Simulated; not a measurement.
Values are calculated unless marked as measured or tabulated.
Species: W. Configuration: [Xe] 4f14 5d4 6s1.75 6p0.25 (fractional occupations, a model configuration). Level of theory: scalar-relativistic Kohn-Sham, MS2 meta-GGA, spin-polarised, spherical densities, finite nucleus; open shells are filled with parallel spins first (spin-orbit coupling, left out, can overturn this in heavy ions); meta-GGA in the generalised Kohn-Sham scheme; Fermi nuclear charge, rms radius 5.3658 fm (a radial shooting solver on a logarithmic mesh with Libxc functionals).

Local quantities along the radius. ELF = 1/(1 + alpha^2) is the electron localisation function; alpha = (tau - tau_W)/tau_unif compares the Pauli kinetic energy density with that of the uniform gas (summed over spins); 4 pi r^2 rho is in e/bohr; -r V(r) is the screened charge that the Kohn-Sham potential of spin up presents (atomic units). tau is taken from the large components.

r (bohr),ELF,alpha,4 pi r^2 rho,-r V(r)
0.0009338,0.999,0.02302,6.927,73.61
0.001286,0.999,0.02455,11.27,73.45
0.001757,0.999,0.02716,17.77,73.23
0.002419,0.999,0.03167,27.59,72.93
0.003332,0.998,0.03944,41.26,72.51
0.004588,0.997,0.05345,58.62,71.95
0.006268,0.994,0.07983,77.24,71.22
0.008633,0.981,0.1379,93.64,70.24
0.01189,0.928,0.2790,101.2,68.98
0.01637,0.713,0.6349,97.25,66.87
0.02255,0.386,1.261,89.94,64.85
0.0308,0.367,1.314,96.59,62.11
0.04242,0.631,0.7642,122.0,58.83
0.05841,0.739,0.5939,136.1,54.70
0.08044,0.497,1.006,116.1,49.66
0.1099,0.365,1.319,105.8,44.20
0.1513,0.675,0.6946,124.2,38.28
0.2084,0.621,0.7805,99.29,31.46
0.287,0.264,1.668,63.65,24.95
0.3953,0.647,0.7393,75.40,18.74
0.54,0.661,0.7164,60.23,13.02
0.7436,0.363,1.325,28.76,8.721
1.024,0.476,1.049,16.70,5.686
1.41,0.574,0.8609,9.279,3.619
1.927,0.366,1.315,4.016,2.323
2.653,0.366,1.316,1.887,1.488
3.654,0.453,1.099,0.8431,0.9980
5.032,0.252,1.722,0.2378,0.5995
6.929,0.037,5.125,0.03847,0.3899
9.467,0.004,15.99,0.004192,0.2432
13.04,0.000,59.31,0.0002621,0.1182

On this mesh the ELF has minima near r = 0.026, 0.094, 0.29, 0.87, 2.3 bohr, which separate the shells, and maxima near 0.058 (0.74), 0.18 (0.72), 0.46 (0.72), 1.2 (0.58), 3.7 (0.45).

Self-consistent cycle (total energy in hartree, residual of the potential): 1: -16132.74887, 7e+00; 2: -16138.36328, 3e+00; 3: -16139.39262, 1e+00; 4: -16139.50523, 5e-01; 5: -16139.53918, 8e-02; 6: -16139.54219, 5e-02; 7: -16139.54262, 5e-03; 8: -16139.54274, 6e-03; 9: -16139.54274, 3e-03; 10: -16139.54272, 6e-04; 11: -16139.54274, 2e-04; 12: -16139.54274, 2e-04; 13: -16139.54274, 5e-05; 14: -16139.54274, 5e-05; 15: -16139.54274, 5e-06.

Time and hardware: the run behind this took 0.44 s of wall time on one thread of Arm Neoverse N1. The host was shared, so the time is rough.
